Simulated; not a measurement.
Calculated with an electronic-structure code (gas phase, PBE0-D4/def2-TZVP geometries, no zero-point term in ΔE). CCSD(T)/CBS adds triple-zeta CCSD(T) − MP2 to the extrapolated MP2 energy (def2 sets, frozen cores). DFT in def2-TZVPP. One conformer a species, not always the lowest.

`O[SiH2][SiH](O)[SiH3]` + `FC[SiH3]` → `O[SiH2][SiH2]O` + `FC[SiH2][SiH3]`  (redistribution)

`O[SiH2][SiH](O)[SiH3]`:

```xyz
13

O    -1.136   -1.448    1.889
Si   -0.502   -1.577    0.355
Si    0.741    0.419    0.277
O     0.121    1.349    1.503
Si    0.535    1.547   -1.761
H    -1.757   -2.114    2.186
H     0.304   -2.823    0.203
H    -1.597   -1.648   -0.657
H     2.186    0.116    0.510
H    -0.372    0.848    2.160
H     1.273    2.840   -1.757
H    -0.895    1.810   -2.072
H     1.101    0.683   -2.836
```

`FC[SiH3]`:

Cartesian coordinates in Å:
```
F -1.209 -1.285 -0.795
C 0.071 -0.846 -0.475
Si -0.009 0.804 0.454
H 0.641 -0.748 -1.405
H 0.555 -1.618 0.133
H 1.385 1.219 0.767
H -0.776 0.640 1.715
H -0.657 1.835 -0.395
```

`O[SiH2][SiH2]O`:

Z-matrix (Å, degrees):
```
Si
Si 1 2.355
O 1 1.666 2 99.0
H 1 1.492 2 114.6 3 -117.8
H 1 1.492 2 114.8 3 118.1
O 2 1.652 1 104.4 3 4.7
H 2 1.489 1 112.0 3 -115.1
H 2 1.488 1 112.5 3 123.9
H 3 0.958 1 118.7 2 -179.1
H 6 0.962 2 113.9 1 -4.7
```

`FC[SiH2][SiH3]`:

Z-matrix (Å, degrees):
```
C
Si 1 1.902
F 1 1.391 2 110.2
H 1 1.095 2 110.9 3 -119.8
H 1 1.095 2 111.5 3 120.0
Si 2 2.339 1 110.4 3 53.7
H 2 1.491 1 107.0 3 174.2
H 2 1.488 1 109.6 3 -68.4
H 6 1.486 2 110.7 1 -65.6
H 6 1.488 2 110.0 1 174.1
H 6 1.488 2 109.7 1 54.7
```

```csv
level,ΔE (kJ/mol)
PBE-D4,0.1
ωB97X-V,-1.5
PBE,-0.9
HF/def2-TZVPP,-2.4
MP2/def2-TZVPP,-1.3
CCSD(T)/def2-TZVPP,-1.6
HF/def2-QZVPP,-2.3
SCS-MP2/def2-QZVPP,-1.3
```

What does CCSD(T)/CBS give? (An estimate is asked.)

The calculation gave: -1.1 kJ/mol. The listed levels differ from it by 1.2, -0.4, 0.2, -1.3, -0.2, -0.5, -1.2, -0.2 kJ/mol.

Largest T1 diagnostic among the species: 0.013.

CCSD(T)/CBS has its own doubt, a few kJ/mol and more with outer-core shells, so smaller differences from it don't rank the levels.

Wall-clock times of runs on species here (8 to 13 atoms): PBE-D4/def2-TZVPP single point (4 runs), 1.8 to 4.3 s each on 2 to 4 threads; PBE0-D4/def2-TZVPP single point (4 runs), 1.7 to 5.5 s each on 2 to 4 threads; wB97X-V/def2-TZVPP single point (4 runs), 5.5 to 13 s each on 2 to 4 threads; PBE0-D4/def2-TZVP relaxation (4 runs), 13 s to 2.3 min each on 2 to 4 threads; CCSD(T)/def2-TZVPP single point (4 runs), 23 s to 5.7 min each on 2 to 4 threads; PBE0-D4/def2-TZVP vibrational analysis (2 runs), 55 s to 3 min each on 2 threads. They ran on Arm Neoverse V1 or Arm Neoverse V2 (where recorded). Some hosts were shared, and the program was a development build.
